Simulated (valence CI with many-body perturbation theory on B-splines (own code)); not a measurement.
# A CI+MBPT run for Rn62+

Calculated by valence CI with perturbative core correlation (CI+MBPT): six valence electrons over a frozen Dirac-Fock core [Ar], radial functions for each j: 7 s, 7 p, 8 d, 6 f, 4 g, 1 h, with the one-electron correlation potential Σ1 (screened to all orders), the two-electron term Σ2, the three-electron term Σ3, Breit, model QED; selected single and double excitations, second order for the rest, scaled by the run's own slope (own B-spline code, finite nucleus).

Command, and the settings that its task file holds:

```sh
python run_cv.py task.json out
```

```
atom Rn  Z=86  mass_number=222  rms_radius_fm=5.6915
core [Ar]
valence 3d6
avg = 1
basis = M
breit = 1
cap = 60000
capref = 1200
cscale = 1
de = 0.0
dress = 0
eps = 2e-08
extrap = 1
h = 0.27
hh = 1
l2 = 3
lcore = 6
maxit = 60
n2 = 5
natural = 1
nlev = 35
nno = [4, 4, 5, 4, 3, 1]
nroot = 26
nsp = [3, 3, 3, 2, 1, 0]
pt2 = 1
qed = 1
rpa = 1
s1 = 1
s2 = 1
s3 = 1
screen = 1
tol = 2e-05
whole = 1
```

It took 4.5 min on 1 thread of Intel(R) Xeon(R) Processor @ 2.30GHz, on a shared host.

Log. The first blocks belong to the next ion, which gives the ionisation energy. Fields: 2J, parity (1 odd), roots, reference size, generating configurations, candidates as configurations/state functions, variational space P, stored matrix elements, Davidson steps; e2 is the range of second-order energies in hartree. The first line gives the box (bohr), its intervals, the orbitals and the steps of their self-consistent field. Window is the range of levels sought, series limit the energy at which the first omitted orbital would enter, core excitation an estimate of the first excitation out of the core, left out the lowest levels not solved, and shifts from estimates the range by which levels moved from their first estimate, all in cm⁻¹.

```
rmax 1.8 intervals 55 orbitals 59 references ['3d6', '3d5 4s', '3d5 4p'] scf 4 t 1.1
2J=5 par=0 roots 2 ref 81 generators 4 cand 3453/45011 P 596/5994 nnz 9.7e+06 it 4
2J=5 par=0 roots 2 ref 81 generators 4 cand 2875/39098 P 2105/27356 nnz 1.6e+08 it 5
   second order: generators 7 cand 5513/139139 e2 -0.00010 -0.00003
reference levels 654, estimated 33, window 2549943 1/cm; series limit 42015737, core excitation 3187428
2J=8 par=0 roots 7 ref 77 generators 4 cand 3871/75117 P 556/11960 nnz 3.1e+07 it 5
2J=8 par=0 roots 7 ref 77 generators 4 cand 3476/65707 P 1509/32032 nnz 2e+08 it 6
   second order: generators 5 cand 5858/472890 e2 -0.00420 -0.00278
2J=4 par=0 roots 7 ref 86 generators 4 cand 3965/64524 P 594/11992 nnz 3.2e+07 it 5
2J=4 par=0 roots 7 ref 86 generators 4 cand 3544/55111 P 1711/31277 nnz 1.9e+08 it 5
   second order: generators 5 cand 4950/211462 e2 -0.00201 -0.00154
2J=0 par=0 roots 4 ref 26 generators 4 cand 3167/13838 P 2492/11999 nnz 2.6e+07 it 5
2J=0 par=0 roots 4 ref 26 generators 4 cand 1153/4364 P 3232/15265 nnz 4.1e+07 it 5
   second order: generators 7 cand 7903/129665 e2 -0.00005 -0.00002
2J=6 par=0 roots 6 ref 88 generators 3 cand 3372/74282 P 460/11964 nnz 3.4e+07 it 5
2J=6 par=0 roots 6 ref 88 generators 3 cand 3038/64892 P 1228/30410 nnz 1.9e+08 it 7
   second order: generators 4 cand 5605/439194 e2 -0.00341 -0.00280
2J=2 par=0 roots 4 ref 60 generators 3 cand 3292/42266 P 775/11999 nnz 3.2e+07 it 5
2J=2 par=0 roots 4 ref 60 generators 3 cand 2701/32825 P 2330/31662 nnz 1.9e+08 it 7
   second order: generators 5 cand 6992/320308 e2 -0.00028 -0.00017
2J=12 par=0 roots 2 ref 31 generators 2 cand 3208/52320 P 589/11998 nnz 3.7e+07 it 5
2J=12 par=0 roots 2 ref 31 generators 2 cand 2768/42838 P 1613/29039 nnz 1.9e+08 it 5
   second order: generators 2 cand 1744/25797 e2 -0.00095 -0.00091
2J=10 par=0 roots 2 ref 52 generators 2 cand 3330/65713 P 462/11991 nnz 3.8e+07 it 4
2J=10 par=0 roots 2 ref 52 generators 2 cand 2993/56259 P 1163/28591 nnz 1.9e+08 it 5
   second order: generators 2 cand 2292/39659 e2 -0.00228 -0.00206
left out: unestimated 4691655, estimated 3610609, shifts from estimates -660 to 968
operators 1.4
```

The Davidson iterations converged.

No measured spectrum was set against this ion. As an estimate, large intervals hold to a few tenths of a per cent, small ones and those within an open d or f shell to about a per cent. Core correlation moves these levels by up to 20000 cm⁻¹, and in measured spectra 5 to 20 % of such shifts remained as error; rates that hang on mixing are uncertain with them. Among the levels kept, up to 1100 cm⁻¹ of a level comes from second order outside the variational space, and about a tenth of that is noise between levels of different J, which matters for small intervals. The list stops below the first excitations out of the core. Only levels of the ground parity were solved; by the run's estimate the other parity begins above the list, which can be wrong where configurations are misplaced.

| Item | Value |
| --- | --- |
| Valence energy | -1614.438 hartree |
| Ionisation energy | 6807.2 eV (NIST: 6807 ± 15 eV (theoretical)) |
| Reference configurations for the orbitals | 3d6, 3d5 4s, 3d5 4p |
| Radial orbitals | 59 |
| Box radius | 1.819 bohr |
| Largest variational space | 32032 |
| Lowest levels | (3d3/2^4 3d5/2^2) J=4 0.00, (3d3/2^4 3d5/2^2) J=2 10.07, (3d3/2^4 3d5/2^2) J=0 34.26, (3d3/2^3 3d5/2^3) J=3 [a] 135.39, (3d3/2^3 3d5/2^3) J=4 [a] 135.80, (3d3/2^3 3d5/2^3) J=1 [a] 141.68, (3d3/2^3 3d5/2^3) J=6 144.43, (3d3/2^3 3d5/2^3) J=5 144.90, (3d3/2^3 3d5/2^3) J=2 [a] 154.31, (3d3/2^3 3d5/2^3) J=3 [b] 156.05, (3d3/2^3 3d5/2^3) J=0 166.45, (3d3/2^3 3d5/2^3) J=4 [b] 173.27, (3d3/2^3 3d5/2^3) J=1 [b] 174.97, (3d3/2^3 3d5/2^3) J=2 [b] 175.50 eV |

Levels are named by their leading jj configuration (3d3/2^4 stands for four electrons in 3d with j = 3/2), which in mixed levels can hold well under half, so a name can repeat and another be missing. Letters in brackets count levels of one name in rising energy.
